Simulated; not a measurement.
`Cl[SiH2]C[SiH2]Cl` and `CNC[SiH2]Cl` differ in one atom or group.

PBE0-D4/def2-TZVP geometries, multiplicity 1. Each molecule was computed in one conformer, which needn't be the lowest.

```tsv
property	`Cl[SiH2]C[SiH2]Cl`
size of the dipole moment (PBE/def2-TZVPP) / D	0.50
HOMO energy (PBE/def2-TZVPP) / eV	-7.39
HOMO energy (B3LYP/def2-TZVPP) / eV	-8.45
HOMO energy (ωB97M-V/def2-TZVPP) / eV	-10.89
LUMO energy (PBE/def2-TZVPP) / eV	-1.48
LUMO energy (ωB97M-V/def2-TZVPP) / eV	1.20
```

Problem. Give the same properties after the change, and the shifts. (Best estimate.)

Solution. Computed: 
```json
{"property": "size of the dipole moment (PBE/def2-TZVPP) / D", "`CNC[SiH2]Cl`": "2.14", "shift": "1.64"}
{"property": "HOMO energy (PBE/def2-TZVPP) / eV", "`CNC[SiH2]Cl`": "-5.21", "shift": "2.18"}
{"property": "HOMO energy (B3LYP/def2-TZVPP) / eV", "`CNC[SiH2]Cl`": "-6.40", "shift": "2.05"}
{"property": "HOMO energy (ωB97M-V/def2-TZVPP) / eV", "`CNC[SiH2]Cl`": "-8.97", "shift": "1.92"}
{"property": "LUMO energy (PBE/def2-TZVPP) / eV", "`CNC[SiH2]Cl`": "-0.42", "shift": "1.06"}
{"property": "LUMO energy (ωB97M-V/def2-TZVPP) / eV", "`CNC[SiH2]Cl`": "2.25", "shift": "1.05"}
```

With PBE0 the HOMO rises by 2.10 eV and the LUMO rises by 1.10 eV, so the gap narrows by about 1.00 eV. PBE moves the HOMO by 2.18 eV and ωB97M-V by 1.92 eV. Dipoles are sizes alone; their direction can turn.

B3LYP here is the variant with VWN-RPA as its local correlation; programs differ in this.

Positive LUMOs are unbound, so they and the gaps depend on the basis.

Wall-clock times of runs on species here (11 to 13 atoms): PBE0-D4/def2-TZVPP single point (2 runs), 4.3 to 13 s each on 2 to 4 threads; PBE0-D4/def2-TZVP vibrational analysis, 90 s on one NVIDIA H100 GPU, with 2 threads. The processor was Arm Neoverse V1 (where recorded). Some hosts and some GPUs were shared, so the times are rough. The program was a development build.
